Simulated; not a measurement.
Harmonic frequencies (cm⁻¹) at PBE0-D4/def2-TZVP from the program: 16, 73, 86, 165, 169, 189, 310, 599, 679, 710, 923, 937, 1315, 1461, 1466, 3092, 3192, 3206.

Each molecule was computed in one conformer, which needn't be the lowest.

Question: Which molecule is it?
A. `C=[CH][Ga]([F])[F]`
B. `[NH2][Ga]([NH2])[F]`
C. `C[S][Ga]([Cl])[Cl]`
D. `C[Se][Ga]([F])[F]`

Answer: D.

Wall-clock times of runs on species here: PBE0-D4/def2-TZVP vibrational analysis (4 runs), 58 s to 3 min each. They ran on 4 threads of various Arm Neoverse and Intel Xeon processors. Shared hosts; development build.
